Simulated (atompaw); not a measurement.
Plane-wave convergence, PAW (atompaw) potential for Pu

- Element: plutonium (Pu)
- Generator: atompaw 4.2.0.5
- Type: PAW
- Functional: LDA (PW92)
- Relativity: scalar-relativistic
- Frozen core: [Xe] 4f14 5d10
- Valence charge: 16
- Reference configuration: 5f5.5 6s2 6p6 6d0.5 7s2 7p0
- Partial waves: 6s (bound): rc 2.10 bohr; 7s (bound): rc 3.00 bohr; 6p (bound): rc 2.85 bohr; 7p (bound, empty): rc 3.00 bohr; 6d (bound): rc 2.50 bohr; 6d channel at 2.3 Ry: rc 2.50 bohr; 5f (bound): rc 1.30 bohr; 5f channel at 4.4 Ry: rc 3.00 bohr
- Local potential: bessel scheme, radius 2.30 bohr
- Core correction: smooth core density matched at 1.95 bohr
- Augmentation charge: besselshape compensation charge, radius 2.65 bohr; PAW radius 3.00 bohr; waves and projectors: custom rrkj gramschmidtortho

The pseudo-atom Hamiltonian at the reference potential is diagonalised in spherical Bessel functions j_l(qr) that vanish at 20 bohr, with q² up to the cutoff. All-electron valence levels (Ry): 6s -3.7286, 7s -0.3169, 6p -1.7408, 7p -0.0829, 6d -0.1411, 5f -0.2693.

Question: How do the lowest levels (Ry) of each channel move with the cutoff, and are there ghosts?

Answer:

```tsv
cutoff (Ry)	s #1	s #2	p #1	p #2	d #1	f #1	Σ f·Δε (mRy)
8	-3.6935	-0.3168	-1.7373	-0.0654	-0.1268	0.0968	2111.9
18	-3.7282	-0.3169	-1.7407	-0.0826	-0.1411	0.0968	2014.9
40	-3.7285	-0.3169	-1.7408	-0.0828	-0.1411	0.0964	2011.9
60	-3.7285	-0.3169	-1.7408	-0.0828	-0.1411	-0.2221	259.9
110	-3.7285	-0.3169	-1.7408	-0.0828	-0.1411	-0.2686	4.3
180	-3.7285	-0.3169	-1.7408	-0.0828	-0.1411	-0.2693	0.4
400	-3.7285	-0.3169	-1.7408	-0.0828	-0.1411	-0.2694	0.0
```

Result: no extra level below or beside the all-electron valence levels (s, p, d, f tested); 10 mRy is reached at 90 Ry and 1 mRy at 140 Ry.

Run time: the atompaw run behind this took 11 s of wall time on one thread (processor not recorded).
